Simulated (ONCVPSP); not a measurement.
# Pseudopotential generation for Np (Z = 93): ONCV, Wu-Cohen, fully relativistic.

Input for ONCVPSP 4.0.1:

```
# ATOM AND REFERENCE CONFIGURATION
# atsym  z   nc   nv     iexc    psfile
  Np 93.00   13    5  -118130      upf
#
#   n    l    f
    1    0    2.00
    2    0    2.00
    2    1    6.00
    3    0    2.00
    3    1    6.00
    3    2   10.00
    4    0    2.00
    4    1    6.00
    4    2   10.00
    4    3   14.00
    5    0    2.00
    5    1    6.00
    5    2   10.00
    5    3    4.00
    6    0    2.00
    6    1    6.00
    6    2    1.00
    7    0    1.75
#
# PSEUDOPOTENTIAL AND OPTIMIZATION
# lmax
    3
#
#   l,   rc,      ep,       ncon, nbas, qcut
    0    2.20    0.00    5    9    6.20
    1    2.70    0.00    4    8    4.80
    2    3.00    0.00    4    7    3.00
    3    1.55    0.00    4    8   12.10
#
# LOCAL POTENTIAL
# lloc, lpopt,  rc(5),   dvloc0
    4    5    1.00    0.00
#
# VANDERBILT-KLEINMAN-BYLANDER PROJECTORs
# l, nproj, debl
    0    2    2.10
    1    2    2.00
    2    3    2.90
    3    1    2.70
#
# MODEL CORE CHARGE
# icmod, fcfact, rcfact
    1    0.40    0.00
#
# LOG DERIVATIVE ANALYSIS
# epsh1, epsh2, depsh
   -3.00    5.00    0.02
#
# OUTPUT GRID
# rlmax, drl
    6.00    0.01
#
# TEST CONFIGURATIONS
# ncnf
    4
# nvcnf
#   n    l    f
    5
    5    3    4.00
    6    0    2.00
    6    1    6.00
    6    2    1.00
    7    0    2.00
#
    5
    5    3    4.00
    6    0    2.00
    6    1    6.00
    6    2    1.00
    7    0    1.00
#
    5
    5    3    4.00
    6    0    2.00
    6    1    6.00
    6    2    1.00
    7    0    0.00
#
    5
    5    3    4.00
    6    0    2.00
    6    1    6.00
    6    2    1.50
    7    0    1.50
#
```

Command:

```bash
oncvpspr.x < Np.dat > Np.out
```

Output (shortened: citation, most of the input echo, consistency checks and plot data are left out):

```
ONCVPSP  (Optimized Norm-Conservinng Vanderbilt PSeudopotential)
relativistic version 4.0.1

#   n    l    f        energy (Ha)
    1    0    2.00    -4.3706483D+03
    2    0    2.00    -8.1963936D+02
    2    1    6.00    -6.4191380D+02    -7.9046938D+02
    3    0    2.00    -2.0768760D+02
    3    1    6.00    -1.6013498D+02    -1.9446317D+02
    3    2   10.00    -1.3242816D+02    -1.3934615D+02
    4    0    2.00    -5.3325154D+01
    4    1    6.00    -3.8354994D+01    -4.7355243D+01
    4    2   10.00    -2.7246318D+01    -2.8894636D+01
    4    3   14.00    -1.4373355D+01    -1.4806919D+01
    5    0    2.00    -1.1975325D+01
    5    1    6.00    -7.4784804D+00    -9.6404055D+00
    5    2   10.00    -3.7482105D+00    -4.0695973D+00
    5    3    4.00    -1.8923476D-01    -2.2466226D-01
    6    0    2.00    -1.8795459D+00
    6    1    6.00    -8.4813652D-01    -1.2012047D+00
    6    2    1.00    -1.2547083D-01    -1.4544560D-01
    7    0    1.75    -2.0493679D-01

Reference configufation results
  iterations    30
  all-electron total energy (Ha)   -2.88776760D+04

Begin loop to  construct optimized pseudo wave functions
and semi-local pseudopoentials for all angular momenta

Calculating optimized projector #   1

 for l=   0

    Fraction of norm inside rc  0.939918
    Optimizing pswf for qcut=   6.19 a_B^-1,  ecut=  19.18 Ha
    Residual kinetic energy error=  5.36D-06 Ha
 ERROR pspot:  first pseudo wave function has node,          program will stop
 ERROR pspot: try changing psp parameters for this l
```

The run stopped because the optimised pseudo-wave of the first projector has a node, so the radial equation cannot be inverted for a potential.

The run took about 1.1 s on one core of a shared server CPU.
